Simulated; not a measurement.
Reaction (cleavage of the Si–Zn bond): `O[SiH2][SiH2][ZnH]` + `O=CO` → `O=CO[SiH2][SiH2]O` + `[ZnH2]`

Program: an electronic-structure code. Geometries: PBE0-D4/def2-TZVP. ΔE: electronic, gas phase. CCSD(T)/CBS is the MP2 limit (def2-TZVPP, def2-QZVPP) plus CCSD(T) − MP2 in def2-TZVPP, frozen cores. This one scheme is used for every species. DFT in def2-TZVPP. B3LYP here is the variant with VWN-RPA as its local correlation; programs differ in this. Scalar relativity is left out up to krypton. Each species was taken in one conformer, which may not be the lowest.

`O[SiH2][SiH2][ZnH]`:

```xyz
10

O     1.212    1.848    0.465
Si   -0.231    1.135    0.859
Si   -0.309   -1.140    0.296
Zn    0.189   -1.593   -1.983
H     1.421    1.943   -0.464
H    -0.371    1.342    2.322
H    -1.366    1.824    0.172
H     0.623   -1.888    1.193
H    -1.690   -1.611    0.621
H     0.521   -1.860   -3.481
```

`O=CO`:

Z-matrix (Å, degrees):
```
C
O 1 1.194
O 1 1.335 2 125.1
H 1 1.099 2 125.1 3 -180.0
H 3 0.969 1 107.3 2 0.0
```

`O=CO[SiH2][SiH2]O`:

Z-matrix (Å, degrees):
```
Si
Si 1 2.351
O 1 1.720 2 111.9
H 1 1.483 2 114.3 3 -114.9
H 1 1.486 2 112.6 3 119.7
O 2 1.642 1 111.2 3 -75.1
H 2 1.485 1 108.9 3 166.7
H 2 1.492 1 107.6 3 49.3
C 3 1.316 1 119.9 2 45.3
H 6 0.964 2 112.6 1 42.2
O 9 1.205 3 125.1 1 -1.9
H 9 1.099 3 111.8 1 178.2
```

`[ZnH2]`:

Z-matrix (Å, degrees):
```
Zn
H 1 1.544
H 1 1.544 2 180.0
```

```
             level  ΔE (kJ/mol)  difference from CCSD(T)/CBS
            PBE-D4        -40.0                         17.1
         r2SCAN-D4        -55.2                          1.9
           PBE0-D4        -44.1                         13.0
          B3LYP-D4        -61.2                         -4.1
           ωB97X-V        -61.4                         -4.3
           ωB97M-V        -61.6                         -4.5
            B2PLYP        -59.0                         -1.9
               PBE        -34.6                         22.5
            r2SCAN        -53.7                          3.4
              PBE0        -39.5                         17.6
             B3LYP        -52.8                          4.3
     HF/def2-TZVPP        -70.8                        -13.7
    MP2/def2-TZVPP        -62.5                         -5.4
SCS-MP2/def2-TZVPP        -65.9                         -8.8
   CCSD/def2-TZVPP        -60.1                         -3.0
CCSD(T)/def2-TZVPP        -59.6                         -2.5
     HF/def2-QZVPP        -72.3                        -15.2
    MP2/def2-QZVPP        -61.6                         -4.5
SCS-MP2/def2-QZVPP        -64.9                         -7.8
      HF/CBS(def2)        -72.5                        -15.4
     MP2/CBS(def2)        -60.0                         -2.9
    CCSD/CBS(def2)        -57.7                         -0.6
       CCSD(T)/CBS        -57.1                            0
```

Largest T1 diagnostic among the species: 0.016.

From PBE to PBE0 (25 % exact exchange), in def2-TZVPP and without D4, ΔE moves by −4.9 kJ/mol. In def2-TZVPP, CCSD(T) changes the Hartree–Fock value by +11.2 kJ/mol (the triples alone add +0.6 kJ/mol) and MP2 changes it by +8.3 kJ/mol. The D4 term adds −8.5 kJ/mol with B3LYP and −4.6 kJ/mol with PBE0; it sums over pairs of atoms, weighted by their polarisabilities, and B3LYP, whose exchange is more repulsive, gets the larger term.

CCSD(T)/CBS has its own doubt, a few kJ/mol, so smaller differences from it don't rank the levels.

Wall-clock times of runs on species here (3 to 12 atoms): PBE-D4/def2-TZVPP single point (4 runs), 0.85 to 3.1 s each on 2 to 4 threads, plus one NVIDIA H100 GPU for one of the runs; B3LYP-D4/def2-TZVPP single point (4 runs), 1.1 to 8.5 s each on 2 to 4 threads, plus one NVIDIA H100 GPU for one of the runs; wB97X-V/def2-TZVPP single point (4 runs), 1.9 to 12 s each on 2 to 4 threads, plus one NVIDIA H100 GPU for one of the runs; B97M-V/def2-TZVPP single point (3 runs), 1.8 to 13 s each on 2 to 4 threads; PBE0-D4/def2-TZVP relaxation (4 runs), 3.4 to 51 s each on 2 to 4 threads, plus one NVIDIA H100 GPU for one of the runs; CCSD(T)/def2-QZVPP single point, 8 min on 2 threads. They ran on various AMD EPYC and Arm Neoverse processors (where recorded). Some hosts and some GPUs were shared, and the program was a development build.
